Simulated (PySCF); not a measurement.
## C4H7N2Si: g tensor and hyperfine couplings

Species: C₄H₇N₂Si (doublet state).
SMILES with atom numbers: `[SiH2:1][CH2:2][c:3]1[cH:4][n:5][cH:6][nH:7]1` (hydrogens: H8, H9 on Si1; H10, H11 on C2; H12 on C4; H13 on C6; H14 on N7)

Geometry (PBE0-D3(BJ)/def2-SVP, Å), atoms numbered from 1 in this order:
```
atom  x, y, z in Å
Si1   -2.514   -0.626    0.602
C2    -1.420   -0.450   -0.952
C3    -0.064    0.028   -0.576
C4     0.541    1.266   -0.664
N5     1.802    1.232   -0.143
C6     1.980    0.002    0.268
N7     0.881   -0.767    0.033
H8    -1.910   -1.634    1.537
H9    -2.620    0.694    1.301
H10   -1.385   -1.407   -1.499
H11   -1.889    0.282   -1.625
H12    0.116    2.175   -1.090
H13    2.879   -0.395    0.738
H14    0.769   -1.744    0.268
```

The hyperfine couplings belong to this conformer and change with its torsions.

The calculation used UKS B3LYP, IGLO-III on C N Si, pcH-1 on H, non-relativistic, mean-field spin-orbit, GIAO (PySCF 2.14.0). Isolated species at its PBE0-D3(BJ)/def2-SVP geometry (one conformer only). Stability of the SCF solution: not tested.

```json
{
 "g1, g2, g3": "2.00205, 2.00319, 2.00363",
 "g_iso": "2.00296",
 "Form of g": "rhombic: the two nearest values differ by 28 % of g3 − g1",
 "⟨S²⟩": "0.7520 (exact 0.7500)",
 "α and β electrons": "30, 29",
 "HOMO–LUMO gap, α and β orbitals": "5.69, 3.38 eV",
 "Basis functions": "324"
}
```

Hyperfine couplings atom by atom, in MHz; T1 to T3 are the principal values of the dipolar part; ρ(0) is the spin density at the nucleus:

| atom | isotope | a_iso | of which spin–orbit | T1 | T2 | T3 | Mulliken spin population | ρ(0) (bohr⁻³) |
| --- | --- | --- | --- | --- | --- | --- | --- | --- |
| Si1 | 29Si | -457.5 | 1.2 | -164.6 | 82.1 | 82.5 | 0.90 | 0.5162 |
| C2 | 13C | 25.2 | 0.0 | -4.3 | -4.2 | 8.5 | 0.03 | 0.0224 |
| C3 | 13C | 26.3 | 0.0 | -4.8 | -1.9 | 6.7 | -0.03 | 0.0234 |
| C4 | 13C | 3.4 | 0.0 | -3.7 | -3.1 | 6.8 | 0.04 | 0.0030 |
| N5 | 14N | -0.3 | 0.0 | -0.5 | -0.1 | 0.6 | 0.00 | -0.0010 |
| C6 | 13C | 2.3 | 0.0 | -2.1 | -1.6 | 3.7 | 0.02 | 0.0020 |
| N7 | 14N | 0.0 | 0.0 | -0.4 | -0.3 | 0.7 | 0.00 | 0.0001 |
| H8 | 1H | 45.5 | 0.0 | -8.9 | 0.4 | 8.5 | 0.02 | 0.0102 |
| H9 | 1H | 55.0 | 0.0 | -8.7 | 0.4 | 8.3 | 0.02 | 0.0123 |
| H10 | 1H | -3.6 | 0.0 | -4.3 | -2.1 | 6.3 | 0.00 | -0.0008 |
| H11 | 1H | -0.7 | 0.0 | -4.4 | -2.2 | 6.6 | 0.00 | -0.0002 |
| H12 | 1H | -3.0 | 0.0 | -1.5 | -0.5 | 2.0 | 0.00 | -0.0007 |
| H13 | 1H | -2.0 | 0.0 | -1.2 | -0.4 | 1.5 | 0.00 | -0.0004 |
| H14 | 1H | -0.6 | 0.0 | -1.7 | -0.5 | 2.1 | 0.00 | -0.0001 |

The largest Mulliken spin population is on Si1 (+0.90). The angles at Si1 add up to 328.9°, so it is pyramidal.

Axes: g3 points within 14° of the Si1–C2 bond.

Under fast tumbling the dipolar parts average out, and these isotropic splittings remain: 2 × 1H (H8/H9, I = 1/2, 3 lines) with 1.79 mT, 1 × 1H (H12, I = 1/2, 2 lines) with 0.11 mT, 2 × 1H (H10/H11, I = 1/2, 3 lines) with 0.08 mT and 1 × 1H (H13, I = 1/2, 2 lines) with 0.07 mT.

Class means assume fast exchange of nuclei equivalent by connectivity; if that motion is slow, each nucleus keeps its own coupling. The 1H value of +50.3 MHz is a mean of couplings from 45.5 to 55.0 MHz in this one geometry, not an average over conformers.

The 13C coupling of C3 (26.3 MHz) shows only in satellite lines or after enrichment, since that isotope makes up about 1.07 % of natural carbon.

The 29Si coupling of Si1 (-457.5 MHz) shows only in satellite lines or after enrichment, since that isotope makes up about 4.7 % of natural silicon.

Examples of negative spin density at the nucleus (bohr⁻³): N5 (-0.0010).

Cost: the PySCF run behind this (14 atoms in its input) took 2.7 min of wall time on one thread (processor not recorded).
